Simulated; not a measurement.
Zn IV, configuration [Ne] 3s2 3p5 3d9 4d1 (not the ground configuration). Calculated with a radial shooting solver on a logarithmic mesh with Libxc functionals: Dirac Kohn-Sham, XLYP, spin-unpolarised, spherical densities, point nucleus; open shells fill j = l - 1/2 first.

Unscreened Slater integrals over Kohn-Sham orbitals (cm^-1). Large and small components are both included. Empty in this configuration: 4s1/2.

| integral | value |
|---|---|
| F0(4d3/2,4d3/2) | 65469 |
| F2(4d3/2,4d3/2) | 34248 |
| F0(4d3/2,3d5/2) | 87504 |
| F2(4d3/2,3d5/2) | 15299 |
| G2(4d3/2,3d5/2) | 6346.3 |
| G4(4d3/2,3d5/2) | 4601.8 |
| F0(4d3/2,3d3/2) | 87550 |
| F2(4d3/2,3d3/2) | 15243 |
| G0(4d3/2,3d3/2) | 6295.1 |
| G2(4d3/2,3d3/2) | 6355.8 |
| F0(4d3/2,3p3/2) | 88107 |
| F2(4d3/2,3p3/2) | 13587 |
| G1(4d3/2,3p3/2) | 5592.3 |
| G3(4d3/2,3p3/2) | 4356.0 |
| F0(4d3/2,4s1/2) | 77225 |
| G2(4d3/2,4s1/2) | 26994 |
| F0(3d5/2,3d5/2) | 259880 |
| F2(3d5/2,3d5/2) | 122150 |
| F4(3d5/2,3d5/2) | 76368 |
| F0(3d5/2,3d3/2) | 260550 |
| F2(3d5/2,3d3/2) | 122440 |
| G2(3d5/2,3d3/2) | 122290 |
| G4(3d5/2,3d3/2) | 76459 |
| F0(3d5/2,3p3/2) | 270070 |
| F2(3d5/2,3p3/2) | 128770 |
| G1(3d5/2,3p3/2) | 157940 |
| G3(3d5/2,3p3/2) | 96725 |
| F0(3d5/2,4s1/2) | 130200 |
| G2(3d5/2,4s1/2) | 14170 |
| F0(3d3/2,3d3/2) | 261230 |
| F2(3d3/2,3d3/2) | 122740 |
| F0(3d3/2,3p3/2) | 270780 |
| F2(3d3/2,3p3/2) | 129060 |
| G1(3d3/2,3p3/2) | 158140 |
| G3(3d3/2,3p3/2) | 96862 |
| F0(3d3/2,4s1/2) | 130290 |
| G2(3d3/2,4s1/2) | 14034 |
| F0(3p3/2,3p3/2) | 283260 |
| F2(3p3/2,3p3/2) | 141770 |
| F0(3p3/2,4s1/2) | 131830 |
| G1(3p3/2,4s1/2) | 9662.8 |
| F0(4s1/2,4s1/2) | 103700 |

Run time: the calculation behind this took 0.14 s of wall time on one thread (processor not recorded).
